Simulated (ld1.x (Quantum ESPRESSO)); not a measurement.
# U, TM: configuration errors across variants

| Quantity | Value |
| --- | --- |
| Element | U (Z = 92) |
| Generator | ld1.x (Quantum ESPRESSO) 7.5 |
| Type | norm-conserving Troullier–Martins (Kleinman–Bylander form) |
| Functional | PBE |
| Relativity | fully relativistic |
| Frozen core | [Xe] 4f14 5d10 6s2 |
| Valence charge | 12 |
| Reference configuration | 5f3 6p6 6d1 7s2 7p0 |
| Partial waves | 6p (bound): rc 1.65 bohr; 6d (bound): rc 2.80 bohr; 5f (bound): rc 1.85 bohr; 7s (bound): rc 3.80 bohr |
| Local potential | the s channel |
| Core correction | a·sin(br)/r model core, default radius (core density twice the valence density) |

Open shells are filled in proportion to 2j + 1 (rel_dist='average').

All-electron excitation energies from the reference (eV): (1) 5f3 6p6 6d1 7s1 7p0 6.715; (2) 5f3 6p6 6d1 7s0 7p0 18.763; (3) 5f3 6p6 6d0 7s0 7p0 36.876; (4) 5f3 6p6 6d0 7s2 7p1 1.522; (5) 5f2 6p6 6d2 7s1 7p0 9.122; (6) 5f4 6p6 6d0 7s1 7p0 6.272; (7) 5f4 6p6 6d1 7s0 7p0 8.137.

The default core radius of the base comes out at 1.21 bohr.

2 further variants failed, have other tests or too few solved ones, and are left out.

Errors AE − PS in meV (a dash: test not solved or not reliable):

```tsv
change	(1)	(2)	(3)	(4)	(5)	(6)	(7)	bound ghosts
base	-3.9	-30	-47	-381	-223	-338	-455	none
core correction none	-2.2	-14	+8.3	-377	-115	-259	-387	none
core correction a·sin(br)/r model core inside 0.64 bohr	-3.9	-30	-47	-381	-229	-342	-459	none
core correction a·sin(br)/r model core inside 0.86 bohr	-3.9	-30	-47	-381	-230	-343	-459	none
core correction a·sin(br)/r model core inside 1.22 bohr	-3.9	–	-47	-381	-222	-337	-455	none
core correction a·sin(br)/r model core inside 1.64 bohr	-3.9	-30	-46	-381	-179	-307	-430	none
core correction a·sin(br)/r model core inside 2.02 bohr	-3.8	-30	-45	-381	-145	-283	-409	none
```

Problem. Give the same row for: core correction a·sin(br)/r model core inside 1.78 bohr.

Solution. -3.9, -30, -46, -381, -165, -297, -421; bound ghosts: none.

Timing: 8 timed runs behind this needed 3 to 4.4 s of wall time each (median 3 s), on one thread (processor not recorded).
